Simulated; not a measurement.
Saddle point of CH$_{5}$BF$_{2}$, singlet (BHF₂ ([F][BH][F]) + CH₄ → CH₃BF₂ ([CH3][B]([F])[F]) + H₂; bonds formed: B1–C6, H2–H5; bonds broken: B1–H2, H5–C6), PBE0-D4/def2-TZVP structure:

```csv
atom,x (Å),y (Å),z (Å)
B1,-0.5117,-0.4720,-0.4921
H2,-0.2228,0.1682,-1.6353
F3,-0.0676,-1.7459,-0.6033
F4,-1.8186,-0.2563,-0.2126
H5,0.2642,0.5071,-0.7438
C6,0.4775,0.3814,0.6802
H7,0.2176,1.4166,0.9031
H8,0.1038,-0.2480,1.4924
H9,1.5575,0.2489,0.6113
```

Energies are electronic, without zero-point energy. Barriers and step energies count from the start structure reached by relaxing down the imaginary mode; all methods use the PBE0-D4 structures, on which another method's saddle can fall below an end. Program: an electronic-structure code. Basis: def2-TZVPP, with def2-QZVPP for the basis limit. Cores are frozen in the correlated methods. B3LYP uses VWN-RPA correlation. Extrapolation: Hartree–Fock as exp(−7.88 √X), correlation as X^−2.97.

| method | barrier (eV) | step energy (eV) |
| --- | --- | --- |
| SPW92 | 1.383 | 0.067 |
| PBE-D4 | 1.851 | 0.124 |
| BLYP-D4 | 2.186 | 0.169 |
| r2SCAN-D4 | 1.974 | 0.120 |
| B97M-V | 2.089 | 0.137 |
| PBE0-D4 | 1.989 | 0.140 |
| B3LYP-D4 | 2.260 | 0.183 |
| r2SCAN0-D4 | 2.078 | 0.137 |
| BHLYP-D4 | ? | 0.214 |
| CAM-B3LYP-D4 | ? | 0.187 |
| wB97X-V | 2.230 | 0.163 |
| wB97M-V | ? | 0.145 |
| B2PLYP | 2.328 | 0.201 |
| PBE-QIDH | 2.156 | 0.158 |
| RPA on PBE | 2.348 | 0.204 |
| HF | 3.092 | 0.313 |
| MP2 | 2.274 | 0.165 |
| CCSD | 2.424 | 0.205 |
| CCSD(T) | 2.322 | 0.182 |

**Question.** Fill in the withheld barriers. (Judge from chemistry; the value comes from the calculation.)

**Answer.** By the calculation: CAM-B3LYP-D4 2.267; wB97M-V 2.212; BHLYP-D4 2.450 eV. Each is the energy of the saddle less that of the start structure, by the same method.

For comparison, the barrier by CCSD(T) at an estimated basis limit (MP2 extrapolated from triple and quadruple zeta, plus CCSD(T) − MP2 in triple zeta) is 2.299 eV.

No T1 diagnostic of these runs exceeds 0.013. The end structure is not quite a true minimum (one mode of 80i cm⁻¹).

Labels in which every atom is bracketed show which atoms are joined, not bond orders.

For scale, one of the runs: CCSD(T)/def2-TZVPP, 194 basis functions, launched by `dft run in.yaml --threads 4 --pin off --events-out ev --progress --plain --max-ram 9574MiB`. Hardware: 4 CPU threads of an Arm Neoverse N1, shared host. Wall time 66 s; peak host memory 2.4 GiB.
